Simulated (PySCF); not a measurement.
Choosing a molecule for a target property.

Species are written as SMILES; each is one conformer at its optimised geometry, gas phase, non-relativistic unless stated. Electronic properties by PySCF.

The conformers computed, where there is a choice (atom-mapped SMILES and torsion angles):
- `[CH3:1][O:2][CH2:3][CH2:4][CH2:5][C:6]([F:7])([F:8])[F:9]`: C1–O2–C3–C4 -178°, O2–C3–C4–C5 60°, C3–C4–C5–C6 76°, C4–C5–C6–F7 -70°
- `[CH3:1][P:2]([CH3:3])[CH2:4][PH2:5]`: C1–P2–C4–P5 178°, H–P5–C4–P2 49°, H–P5–C4–P2 -43°
- `[H]/[N:6]=[CH:5]\[C:4](=[CH:3]\[C:2]#[N:1])[SiH2:7][Cl:8]`: C3–C4–C5–N6 -39°, C3–C4–Si7–Cl8 -86°

(1) Wanted: HOMO energy below -7.4 eV (PBE0/def2-SVPD) and HOMO–LUMO gap above 8 eV (PBE0/def2-SVPD), at GFN2-xTB geometries. Which candidate meets both?
A. `[SiH3]c1ccc(Cl)nn1`
B. `COCCCC(F)(F)F`
C. `n1nc(Cl)c(C)[nH]1`
D. `CP(C)CP`
E. `[SiH3]c1cnc(Cl)cn1`

(2) Wanted: electronic spatial extent ⟨r²⟩ about the centre of nuclear charge below 800 bohr² (PBE0/def2-SVPD) and lowest triplet excitation (Tamm–Dancoff) below 5 eV (TDA PBE0/def2-SVPD), at GFN2-xTB geometries. Which candidate meets both?
A. `Clc1nnc([SiH3])cc1`
B. `C(P)P(C)C`
C. `C#Cc1cnc[nH]1`
D. `CC1=C(Cl)N=NN1`
E. `COCCCC(F)(F)F`
F. `[H]/N=C\C(=C\C#N)[SiH2]Cl`

(3) Wanted: smallest rotational constant between 0.7 GHz and 1 GHz (GFN2-xTB) and static isotropic polarisability above 70 au (PBE0/def2-SVPD), at GFN2-xTB geometries. Which candidate meets both?
A. `CP(C)CP`
B. `[SiH3]C1=NN=C(Cl)C=C1`
C. `C#Cc1cnc[nH]1`
D. `COCCCC(F)(F)F`
E. `C(/C([SiH2]Cl)=C/C#N)=N/[H]`

(4) Wanted: lowest singlet excitation between 3.8 eV and 5.6 eV (TDDFT PBE0/def2-SVPD) and dipole moment below 3 D (PBE0/def2-SVPD), at GFN2-xTB geometries. Which candidate meets both?
A. `[SiH3]c1ccc(Cl)nn1`
B. `C(/C#N)=C(\C=N/[H])[SiH2]Cl`
C. `Cc1[nH]nnc1Cl`
D. `FC(F)(F)CCCOC`
E. `c1c([nH]cn1)C#C`
F. `[SiH3]c1cnc(Cl)cn1`

## Answers

(1) B. Computed values:
```csv
species,HOMO energy,HOMO–LUMO gap
COCCCC(F)(F)F,-7.70 eV,8.33 eV
[SiH3]c1cnc(Cl)cn1,-7.56 eV,5.62 eV
n1nc(Cl)c(C)[nH]1,-7.24 eV,6.93 eV
[SiH3]c1ccc(Cl)nn1,-7.04 eV,5.12 eV
CP(C)CP,-6.65 eV,7.08 eV
```

(2) C. Computed values:
| species | electronic spatial extent ⟨r²⟩ about the centre of nuclear charge | lowest triplet excitation (Tamm–Dancoff) |
| --- | --- | --- |
| C#Cc1cnc[nH]1 | 690 bohr² | 3.62 eV |
| CC1=C(Cl)N=NN1 | 835 bohr² | 4.38 eV |
| C(P)P(C)C | 886 bohr² | 5.20 eV |
| COCCCC(F)(F)F | 1483 bohr² | 6.93 eV |
| [H]/N=C\C(=C\C#N)[SiH2]Cl | 1519 bohr² | 2.97 eV |
| Clc1nnc([SiH3])cc1 | 1672 bohr² | 2.63 eV |

(3) E. Computed values:
| species | smallest rotational constant | static isotropic polarisability |
| --- | --- | --- |
| [SiH3]C1=NN=C(Cl)C=C1 | 0.626 GHz | 101.3 au |
| C(/C([SiH2]Cl)=C/C#N)=N/[H] | 0.728 GHz | 98.6 au |
| COCCCC(F)(F)F | 0.785 GHz | 69.1 au |
| CP(C)CP | 1.424 GHz | 90.9 au |
| C#Cc1cnc[nH]1 | 1.655 GHz | 71.9 au |

(4) F. Computed values:
```
                    species  lowest singlet excitation  dipole moment
         [SiH3]c1ccc(Cl)nn1                    3.41 eV         4.07 D
C(/C#N)=C(\C=N/[H])[SiH2]Cl                    3.77 eV         1.86 D
         [SiH3]c1cnc(Cl)cn1                    3.93 eV         1.40 D
            c1c([nH]cn1)C#C                    5.42 eV         3.19 D
              Cc1[nH]nnc1Cl                    5.79 eV         5.31 D
              FC(F)(F)CCCOC                    7.10 eV         2.42 D
```

Cost: 7 timed runs behind this (TDDFT PBE0/def2-SVPD; inputs of 11 to 18 atoms) needed 43 to 97 s of wall time each (median 70 s), on one thread of various Arm Neoverse and Intel Xeon processors (where recorded). Some hosts were shared with other jobs.
